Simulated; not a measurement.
## Molecular dynamics of CH6BFOSSi

Input:

```yaml
crystal:
  periodic: [false, false, false]
  atoms:
    - { symbol: C, position_ang: [0.382453, -1.511756, -0.717951] }
    - { symbol: Si, position_ang: [-0.0064, -0.021985, 0.391427] }
    - { symbol: O, position_ang: [1.373812, 0.345286, 1.406319] }
    - { symbol: S, position_ang: [-1.539258, -0.653675, 1.739706] }
    - { symbol: B, position_ang: [-0.458809, 1.578062, -0.714136] }
    - { symbol: F, position_ang: [-1.461808, 2.391905, -0.420277] }
    - { symbol: H, position_ang: [-0.499431, -1.803443, -1.313031] }
    - { symbol: H, position_ang: [0.689968, -2.387783, -0.122438] }
    - { symbol: H, position_ang: [1.198643, -1.281802, -1.423605] }
    - { symbol: H, position_ang: [2.020914, 0.796123, 0.732718] }
    - { symbol: H, position_ang: [-1.835011, 0.623832, 2.133207] }
    - { symbol: H, position_ang: [0.211927, 1.870137, -1.657838] }
basis:
  gaussian: { orbitals: STO-3G }
hamiltonian:
  xc: pbe
  dispersion: d4
md:
  timestep: 1.0
  n_steps: 238
  ensemble: nve_milne
  temperature: 300.0
  initial_velocities: maxwell_boltzmann
  seed: 382628
  masses: [{ species: H, mass: 2.014 }]
scf:
  lower_state_search: "off"
```

Run as:

```bash
$ dft run input.yaml --threads 1 --pin off --max-ram 2048MiB --backend cpu --events-out ev --progress --plain --runs-dir out
```

It starts from a relaxed structure.

Output, in part (step lines, the closing report, with atoms numbered from 0):

```
md step     0: t =     0.00 fs  T =   300.0 K  F+E_penalty+E_count = -24973.15091111 eV  E_kin = 0.387780 eV  conserved = -24972.76313112 eV  (15 SCF iters)
[... lines left out ...]
Total energy: -24973.01393121 eV, -917.7413346551 hartree
Atom 0 at     0.272343    -1.500473    -0.714420 Å, force     2.123982    -0.421709     1.382664 eV/Å
Atom 1 at     0.015110     0.035005     0.415473 Å, force     0.508346    -0.336249    -0.815894 eV/Å
Atom 2 at     1.465063     0.188055     1.358618 Å, force     0.307756    -0.038977     0.203145 eV/Å
Atom 3 at    -1.521909    -0.642144     1.723883 Å, force    -0.308446    -0.303411     0.051872 eV/Å
Atom 4 at    -0.343374     1.726110    -0.613573 Å, force    -1.096139    -0.039849     0.611867 eV/Å
Atom 5 at    -1.579603     2.256942    -0.569588 Å, force     1.115548    -0.169605    -0.319055 eV/Å
Atom 6 at    -0.629717    -1.755845    -1.221712 Å, force    -1.361941    -0.435894    -0.754514 eV/Å
Atom 7 at     0.585462    -2.395974    -0.076057 Å, force    -0.510928     1.072325    -0.701264 eV/Å
Atom 8 at     1.079310    -1.390812    -1.479629 Å, force    -0.414295     0.236321     0.379093 eV/Å
Atom 9 at     1.803041     1.147592     1.182919 Å, force    -0.122075     0.051016    -0.101431 eV/Å
Atom 10 at    -1.738568     0.586157     2.260081 Å, force    -0.066058     0.308958     0.156581 eV/Å
Atom 11 at     0.534721     2.307906    -1.173441 Å, force    -0.175750     0.077076    -0.093064 eV/Å
Dipole moment:    -0.047210     0.476130    -0.206430 e Å
```

The steps, from the saved trajectory:

```json
{"time (fs)": "0.0", "T (K)": "300", "potential energy less start (eV)": "0.000", "conserved less start (meV/atom)": "0.00"}
{"time (fs)": "7.0", "T (K)": "213", "potential energy less start (eV)": "0.113", "conserved less start (meV/atom)": "0.02"}
{"time (fs)": "14.0", "T (K)": "219", "potential energy less start (eV)": "0.105", "conserved less start (meV/atom)": "0.04"}
{"time (fs)": "21.0", "T (K)": "203", "potential energy less start (eV)": "0.125", "conserved less start (meV/atom)": "0.00"}
{"time (fs)": "28.0", "T (K)": "172", "potential energy less start (eV)": "0.165", "conserved less start (meV/atom)": "0.00"}
{"time (fs)": "35.0", "T (K)": "165", "potential energy less start (eV)": "0.175", "conserved less start (meV/atom)": "-0.02"}
{"time (fs)": "42.0", "T (K)": "129", "potential energy less start (eV)": "0.220", "conserved less start (meV/atom)": "-0.02"}
{"time (fs)": "49.0", "T (K)": "123", "potential energy less start (eV)": "0.229", "conserved less start (meV/atom)": "0.00"}
{"time (fs)": "56.0", "T (K)": "121", "potential energy less start (eV)": "0.232", "conserved less start (meV/atom)": "-0.01"}
{"time (fs)": "63.0", "T (K)": "86", "potential energy less start (eV)": "0.276", "conserved less start (meV/atom)": "0.01"}
{"time (fs)": "70.0", "T (K)": "136", "potential energy less start (eV)": "0.211", "conserved less start (meV/atom)": "-0.03"}
{"time (fs)": "77.0", "T (K)": "88", "potential energy less start (eV)": "0.274", "conserved less start (meV/atom)": "0.00"}
{"time (fs)": "84.0", "T (K)": "112", "potential energy less start (eV)": "0.242", "conserved less start (meV/atom)": "-0.05"}
{"time (fs)": "91.0", "T (K)": "117", "potential energy less start (eV)": "0.237", "conserved less start (meV/atom)": "0.00"}
{"time (fs)": "98.0", "T (K)": "104", "potential energy less start (eV)": "0.252", "conserved less start (meV/atom)": "-0.04"}
{"time (fs)": "105.0", "T (K)": "122", "potential energy less start (eV)": "0.230", "conserved less start (meV/atom)": "0.00"}
{"time (fs)": "112.0", "T (K)": "128", "potential energy less start (eV)": "0.222", "conserved less start (meV/atom)": "-0.04"}
{"time (fs)": "119.0", "T (K)": "100", "potential energy less start (eV)": "0.258", "conserved less start (meV/atom)": "-0.01"}
{"time (fs)": "126.0", "T (K)": "156", "potential energy less start (eV)": "0.186", "conserved less start (meV/atom)": "-0.03"}
{"time (fs)": "133.0", "T (K)": "143", "potential energy less start (eV)": "0.204", "conserved less start (meV/atom)": "0.01"}
{"time (fs)": "140.0", "T (K)": "197", "potential energy less start (eV)": "0.134", "conserved less start (meV/atom)": "0.00"}
{"time (fs)": "147.0", "T (K)": "137", "potential energy less start (eV)": "0.211", "conserved less start (meV/atom)": "0.02"}
{"time (fs)": "154.0", "T (K)": "176", "potential energy less start (eV)": "0.160", "conserved less start (meV/atom)": "-0.01"}
{"time (fs)": "161.0", "T (K)": "163", "potential energy less start (eV)": "0.177", "conserved less start (meV/atom)": "-0.01"}
{"time (fs)": "168.0", "T (K)": "166", "potential energy less start (eV)": "0.172", "conserved less start (meV/atom)": "-0.04"}
{"time (fs)": "175.0", "T (K)": "123", "potential energy less start (eV)": "0.228", "conserved less start (meV/atom)": "-0.02"}
{"time (fs)": "182.0", "T (K)": "153", "potential energy less start (eV)": "0.190", "conserved less start (meV/atom)": "-0.04"}
{"time (fs)": "189.0", "T (K)": "100", "potential energy less start (eV)": "0.258", "conserved less start (meV/atom)": "0.01"}
{"time (fs)": "196.0", "T (K)": "125", "potential energy less start (eV)": "0.226", "conserved less start (meV/atom)": "-0.02"}
{"time (fs)": "203.0", "T (K)": "126", "potential energy less start (eV)": "0.225", "conserved less start (meV/atom)": "0.00"}
{"time (fs)": "210.0", "T (K)": "161", "potential energy less start (eV)": "0.179", "conserved less start (meV/atom)": "-0.04"}
{"time (fs)": "217.0", "T (K)": "148", "potential energy less start (eV)": "0.196", "conserved less start (meV/atom)": "-0.02"}
{"time (fs)": "224.0", "T (K)": "174", "potential energy less start (eV)": "0.162", "conserved less start (meV/atom)": "-0.02"}
{"time (fs)": "231.0", "T (K)": "190", "potential energy less start (eV)": "0.142", "conserved less start (meV/atom)": "0.00"}
{"time (fs)": "238.0", "T (K)": "194", "potential energy less start (eV)": "0.137", "conserved less start (meV/atom)": "0.01"}
```

The run went to its last step. The conserved energy stayed within 0.25 meV per atom of its start (net change 0.0071 meV per atom), so the integration is sound. The temperature averaged 0.51 of the 300 K drawn at the start: a run that starts near a minimum puts about half its kinetic energy into the potential. A run of 0.24 ps of so small a system gives no equilibrium averages. Limits of this set-up: minimal basis.

The same pairs are bonded in the first frame and the last. Pairs count as bonded within 1.25 times the sum of covalent radii (0.12 Å more for H–H).

Last frame:

```xyz
12
Properties=species:S:1:pos:R:3
C 0.272 -1.500 -0.714
Si 0.015 0.035 0.415
O 1.465 0.188 1.359
S -1.522 -0.642 1.724
B -0.343 1.726 -0.614
F -1.580 2.257 -0.570
H -0.630 -1.756 -1.222
H 0.586 -2.396 -0.076
H 1.079 -1.391 -1.480
H 1.803 1.148 1.183
H -1.739 0.586 2.260
H 0.535 2.308 -1.173
```

The run took 8.4 min on 1 thread of Arm Neoverse V1, with other jobs on the host, peak memory 0.088 GiB.
